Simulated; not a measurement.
Breaking the Ge1–H3 bond in GeH4O (SMILES [OH][GeH3]) (multiplicity 1 held, fragments rigid). Energies count from the point at 1.542 Å.
Geometry at that point (charge 0, multiplicity 1):
```xyz
6

Ge    -0.329     0.068     0.073
O      1.357    -0.357    -0.372
H     -0.545    -0.155     1.584
H     -1.186    -0.885    -0.765
H     -0.608     1.543    -0.281
H      2.012     0.175     0.090
```

```
level                                  energy at R = 4.935 Å (kcal/mol)  cost
-------------------------------------  --------------------------------  ----
U-HF/cc-pVDZ                                                      69.94     -
R-MP2/cc-pVDZ                                                    113.24     -
U-MP2/cc-pVDZ                                                     82.60     -
R-SCS-MP2/cc-pVDZ                                                103.96     -
U-SCS-MP2/cc-pVDZ                                                 85.03     -
R-CCSD/cc-pVDZ                                                    96.56     -
U-CCSD/cc-pVDZ                                                    85.37     -
R-CCSD(T)/cc-pVDZ                                                 75.93     -
U-CCSD(T)/cc-pVDZ                                                 85.29     -
R-CCSDT(Q)/cc-pVDZ                                                84.43     -
CASSCF(2,2)/cc-pVDZ                                               79.64     -
FIC-NEVPT4(SD) on CASSCF(2,2)/cc-pVDZ                             85.20    ×1
FIC-MRCISD on CASSCF(2,2)/cc-pVDZ                                 85.23     -
FIC-MRCISD+Q on CASSCF(2,2)/cc-pVDZ                               85.70    ×1
```

The rows run from 69.94 (U-HF/cc-pVDZ) to 113.24 kcal/mol (R-MP2/cc-pVDZ). In cc-pVDZ the value moves R-MP2 113.24, R-CCSD 96.56, R-CCSD(T) 75.93, a shift of -37.30 from R-MP2 to R-CCSD(T). At this distance R-CCSD ends too high and R-CCSD(T) too low (U-CCSD(T) gives 85.29, FIC-MRCISD+Q 85.70), which is a failure of these methods on a closed-shell reference, as is the high R-MP2 value, and not the bond's true energy.

Restricted levels (R-, RO-) in cc, def2 and unpolarised 6-31G sets keep to the state of the molecule at rest. U- levels take the lowest unrestricted solution at each point, which mixes spins at long bonds. Active spaces are followed from a long bond inwards. Curves can end on different states.

Cores are frozen in the correlated methods. Filled d and f shells under p-block atoms count as core.

Doubts at one or more of the structures used: a spin-contaminated determinant (U-HF/cc-pVDZ, U-MP2/cc-pVDZ, U-SCS-MP2/cc-pVDZ, U-CCSD/cc-pVDZ, U-CCSD(T)/cc-pVDZ); a restricted determinant that unrestricted orbitals would lower (R-MP2/cc-pVDZ, R-SCS-MP2/cc-pVDZ, R-CCSD/cc-pVDZ, R-CCSD(T)/cc-pVDZ, R-CCSDT(Q)/cc-pVDZ); other coupled-cluster roots lie near (R-CCSD/cc-pVDZ, R-CCSD(T)/cc-pVDZ, R-CCSDT(Q)/cc-pVDZ); T1 above 0.05 (R-CCSD/cc-pVDZ, R-CCSD(T)/cc-pVDZ, R-CCSDT(Q)/cc-pVDZ).

Programs: an electronic-structure code.

Costs are rough ratios of core time to FIC-NEVPT4(SD) on CASSCF(2,2)/cc-pVDZ (about 4 s over the structures, on one shared machine); a dash marks a level with no comparable run of its own.
